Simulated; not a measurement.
All-electron atom: the beryllium ion Be+ in [He] 2s1 (the NIST ground configuration). Method: non-relativistic Kohn-Sham, exchange-only LDA, spin-polarised, spherical densities, point nucleus; open shells are filled with parallel spins first; computed with a radial shooting solver on a logarithmic mesh with Libxc functionals.

Normalised radial functions P(r) = r R(r), r in bohr:

r	2s down
0.0155	0.0481
0.02117	0.0642
0.02892	0.0850
0.03951	0.1112
0.05398	0.1432
0.07375	0.1803
0.1007	0.2200
0.1376	0.2566
0.188	0.2803
0.2569	0.2761
0.3482	0.2278
0.4756	0.1166
0.6498	-0.0621
0.8877	-0.2875
1.213	-0.5036
1.657	-0.6345
2.263	-0.6264
3.092	-0.4885
4.224	-0.2908
5.771	-0.1225
7.884	-0.0324

2s down (empty): eigenvalue -9.023 eV, 1 radial node at r = 0.590 bohr, <r> = 2.47 bohr, 90 % of the charge inside 3.97 bohr.

Timing: the run behind this took 0.11 s on one thread (processor not recorded).
